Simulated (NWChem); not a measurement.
```csv
,SMILES,formula,geometry optimised at
A,B([AsH2])(F)F,BAsH2F2,PBE0/def2-SVP
B,[F][Ga]([F])[AsH2],GaAsH2F2,PBE0/def2-SVP
C,[F][Al]([F])[AsH2],AlAsH2F2,PBE0/def2-SVP
D,[F][In]([AsH2])[F],InAsH2F2,PBE0/def2-SVP
```

**Question.** Rank by static isotropic polarisability, lowest first, as NWChem gives it at B3LYP/def2-SVPD; def2 core potentials past Kr. Flexible species stand in one conformer each, which need not be the lowest.

**Answer.** A (47.3 bohr³), C (57.4 bohr³), B (60.1 bohr³), D (69.1 bohr³)
